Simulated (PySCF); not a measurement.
Geometry (Å), atoms numbered from 1 in this order:
```xyz
6

In   -0.011   -0.005   -0.705
C     0.021    0.015    1.536
N     0.042    0.019    2.702
H     1.688   -0.004   -1.201
H    -0.875    1.464   -1.180
H    -0.865   -1.489   -1.151
```

Total charge -1.

Geometry: PBE0-D3(BJ)/def2-SVP; GIAO shifts from PySCF 2.14, gas phase, scalar relativity only through the core potential, averaged over equivalent atoms.

At B3LYP/pcSseg-1 (def2-TZVP on In) (99 basis functions, 8 s wall time (6.9 s CPU) on 1 thread of an x86-64 server CPU, shared host):
```json
{"atoms": "C2", "δ (ppm)": "137.1"}
{"atoms": "N3", "δ (ppm)": "349.3"}
{"atoms": "H4/H5/H6", "δ (ppm)": "3.82"}
```

Chemical shifts δ = σref − σ; TMS for 13C (σref 179.24), 1H (σref 31.38); NH3 for 15N (σref 263.54), all at this level.

Estimate the result of repeating the calculation with PBE0/pcSseg-1 (def2-TZVP on In).

Results:


| atoms | δ at PBE0/pcSseg-1 (def2-TZVP on In) | change |
| --- | --- | --- |
| C2 | 140.1 | +3.0 |
| N3 | 348.2 | -1.1 |
| H4/H5/H6 | 3.85 | +0.03 |

Chemical shifts δ = σref − σ; TMS for 13C (184.41 ppm) and 1H (31.27 ppm); 15N (265.67 ppm) against NH3, all at this level.

The largest change is at C2 (nitrile carbon). Cost: 99 basis functions, 5.5 s wall time on 1 thread of an x86-64 server CPU, shared host.

In is described by an effective core potential, so it has no shielding of its own here; spin–orbit effects on the atoms bonded to it, which can be large, are absent, and the values of these neighbours are rough. Experimental scales use liquid or dissolved standards, which lie at an offset from isolated NH3 (liquid NH3: subtract about 20 ppm). Unscaled 15N shifts of sp2 nitrogen come out 20 to 40 ppm too high even then.
